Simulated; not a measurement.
Reactions of GeH8Si2 (`[SiH3][SiH2][GeH3]`).

Gas-phase electronic energies from the program, PBE0-D4/def2-TZVP geometries. CCSD(T)/CBS is the MP2 limit (def2-TZVPP, def2-QZVPP) plus CCSD(T) − MP2 in def2-TZVPP, frozen cores. This one scheme is used for every species. Functionals use def2-TZVPP. For Ge, Mg, Se outer-core shells are correlated without core-valence functions, which leaves a few kJ/mol of doubt a bond. Scalar relativity is left out up to krypton. Each species was taken in one conformer, which may not be the lowest.

```
                                                                                              reaction  MP2/CBS(def2) (kJ/mol)  CCSD/CBS(def2) (kJ/mol)  PBE-D4 (kJ/mol)  CCSD(T)/CBS(def2) (kJ/mol)
                                          `[SiH3][SiH2][GeH3]` + H₂Se → `[SiH3][SeH]` + `[SiH3][GeH3]`                     -60                      -54              -40                         -52
`[SiH3][SiH2][GeH3]` + `F[CH]([AlH2])[SiH2][SiH3]` → `[SiH3][SiH2][GeH2][SiH2][SiH3]` + `F[CH2][AlH2]`                     -42                      -40              -41                         -40
                                               `[SiH3][SiH2][GeH3]` + `OCF` → `FCO[SiH2][SiH3]` + GeH₄                     -52                      -51              -33                         -49
                                `[SiH3][SiH2][GeH3]` + `O/C=C\Cl` → `[OH][GeH2][SiH2][SiH3]` + `C=CCl`                     -75                      -72              -54                         -70
                           `[SiH3][SiH2][GeH3]` + `O[SiH](O)F` → `O[SiH](F)[O][GeH3]` + `[SiH3][SiH3]`                     -16                      -17                1                         -15
                                           `[SiH3][SiH2][GeH3]` + `NBO` → `NBO[SiH3]` + `[SiH3][GeH3]`                     -86                      -84              -56                         -81
                                `[SiH3][SiH2][GeH3]` + `[NH2][GeH3]` → `[SiH3][SiH2][NH][GeH3]` + GeH₄                     -31                      -29              -13                         -27
                           `[SiH3][SiH2][GeH3]` + `CN[SiH2]F` → `C[N]([GeH3])[SiH2]F` + `[SiH3][SiH3]`                      11                       15               30                          15
                          `[SiH3][SiH2][GeH3]` + `[OH][Mg][OH]` → `[OH][Mg][O][SiH3]` + `[SiH3][GeH3]`                    -120                     -120              -88                        -116
                                                   `[SiH3][SiH2][GeH3]` + H₂S → `S[SiH2][GeH3]` + SiH₄                     -56                      -48              -38                         -48
```

Largest T1 diagnostic: 0.013, for `[SiH3][SiH2][GeH2][SiH2][SiH3]`.

Wall-clock times of runs on species here (3 to 17 atoms): PBE-D4/def2-TZVPP single point (27 runs), 0.2 to 7 s each on 2 to 4 threads, plus one NVIDIA H100 GPU for 2 of the runs; CCSD(T)/def2-QZVPP single point (8 runs), 5.5 to 85 s each on 2 to 4 threads, plus one NVIDIA H100 GPU for 2 of the runs; MP2/def2-QZVPP single point (19 runs), 4.3 to 52 s each on 2 to 4 threads, plus one NVIDIA H100 GPU for 2 of the runs; PBE0-D4/def2-TZVP vibrational analysis (24 runs), 2.9 s to 4.4 min each on 2 to 4 threads, plus one NVIDIA H100 GPU for one of the runs. They ran on various AMD EPYC, Arm Neoverse and Intel Xeon processors (where recorded). Some hosts and some GPUs were shared, so the times are rough. The program was a development build.
